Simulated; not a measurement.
Reaction (hydrogenolysis of a C–C bond): `CC[SiH]1CO1` + H₂ → `C[SiH]1CO1` + CH₄

Calculated with an electronic-structure code (gas phase, PBE0-D4/def2-TZVP geometries, no zero-point term in ΔE). CCSD(T)/CBS adds triple-zeta CCSD(T) − MP2 to the extrapolated MP2 energy (def2 sets, frozen cores). This one scheme is used for every species. Functionals use def2-TZVPP. B3LYP here is the variant with VWN-RPA as its local correlation; programs differ in this. Each species was taken in one conformer, which may not be the lowest.

| level | ΔE (kJ/mol) | difference from CCSD(T)/CBS |
| --- | --- | --- |
| PBE0-D4 | -80.7 | -1.1 |
| B3LYP-D4 | -82.5 | -2.9 |
| ωB97X-V | -80.8 | -1.2 |
| r2SCAN | -84.2 | -4.6 |
| BHLYP | -92.9 | -13.3 |
| HF/def2-SVP | -98.7 | -19.1 |
| MP2/def2-SVP | -77.3 | 2.3 |
| HF/def2-QZVPP | -98.4 | -18.8 |
| MP2/def2-QZVPP | -77.3 | 2.3 |
| SCS-MP2/def2-QZVPP | -80.0 | -0.4 |
| CCSD(T)/CBS | -79.6 | 0 |

Largest T1 diagnostic among the species: 0.013.

The D4 term adds +8.5 kJ/mol with B3LYP and +4.7 kJ/mol with PBE0; it sums over pairs of atoms, weighted by their polarisabilities, and B3LYP, whose exchange is more repulsive, gets the larger term. In def2-TZVPP, CCSD(T) changes the Hartree–Fock value by +18.1 kJ/mol (the triples alone add +3.6 kJ/mol) and MP2 changes it by +20.7 kJ/mol. Leaving LDA and LC-ωPBE aside and taking each functional with its dispersion term where it has one, the values, not all of them listed here, spread over 17.3 kJ/mol, from B97M-V to revPBE-D4. LDA lies +6.8 kJ/mol from PBE without D4.

CCSD(T)/CBS has its own doubt, a few kJ/mol and more with outer-core shells, so smaller differences from it don't rank the levels.

Wall-clock times of runs on species here (2 to 13 atoms): revPBE-D4/def2-TZVPP single point (4 runs), 0.1 to 2.2 s each on 2 to 4 threads; CCSD(T)/def2-QZVPP single point (2 runs), 0.15 to 4.8 s each on 2 threads; B97M-V/def2-TZVPP single point (4 runs), 0.15 to 12 s each on 2 to 4 threads; PBE0-D4/def2-TZVP vibrational analysis (4 runs), 0.15 s to 3.1 min each on 2 to 4 threads. They ran on Arm Neoverse V1 or Arm Neoverse V2 (where recorded). Some hosts were shared with other jobs. The program was a development build.
